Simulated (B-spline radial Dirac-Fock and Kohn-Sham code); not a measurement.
# Core and valence levels of Md⁷²⁺

System: the Md⁷²⁺ ion in the configuration [Ar] 3d10 4s1; nuclear rms radius 5.8921 fm (A = 258).

These are calculated numbers from a radial finite-basis atomic code; the model is Dirac-Fock energy differences between relaxed states, corrected for Breit and QED terms. The model has no electron correlation. Energies are counted from the vacuum level. Subshells whose hole state is unreliable or did not converge are left out.

All terms are in eV, carry their sign (relaxation lowers the binding energy) and add up to the binding energy; ⟨r⟩ is the mean radius of the orbital in the initial state.

| subshell | −ε (Koopmans) | relaxation | Breit | QED | binding energy | ⟨r⟩ (bohr) |
| --- | --- | --- | --- | --- | --- | --- |
| K (1s) | 151732.9 | -66.15 | -664.95 | -359.89 | 150641.9 | 0.012 |
| L1 (2s) | 33560.1 | -24.38 | -88.70 | -64.00 | 33383.0 | 0.049 |
| L2 (2p1/2) | 32637.4 | -27.99 | -146.22 | -8.59 | 32454.6 | 0.039 |
| L3 (2p3/2) | 26437.0 | -21.01 | -72.12 | -9.35 | 26334.5 | 0.050 |
| M2 (3p1/2) | 11769.0 | -4.68 | -33.49 | -2.75 | 11728.1 | 0.116 |
| M3 (3p3/2) | 10224.3 | -3.16 | -16.11 | -2.95 | 10202.1 | 0.135 |
| M4 (3d3/2) | 9627.4 | -4.75 | -15.17 | 0.71 | ? | 0.116 |
| M5 (3d5/2) | 9329.4 | -4.09 | -10.53 | 0.02 | 9314.8 | 0.121 |
| N1 (4s) | 6045.7 | -0.32 | -7.34 | -5.50 | 6032.5 | 0.247 |

Question: Which binding energy belongs in the row of M4 (3d3/2)?

Answer: 9608.2 eV, the sum of the terms in that row (to rounding).

For the deepest level, K (1s), the Breit terms make up -0.441 % of the binding energy, QED -0.239 % and orbital relaxation -0.044 %.

Spin-orbit splittings: 2p 6120.1 eV, 3p 1525.9 eV, 3d 293.4 eV.

Going to the tabulated ground configuration of the next ion removes an electron from N1 (4s), computed at 6032.5 eV. NIST lists 6030 ± 70 eV as the ionisation energy of this species (theoretical), -2.50 eV from the computed value, within the stated uncertainty.
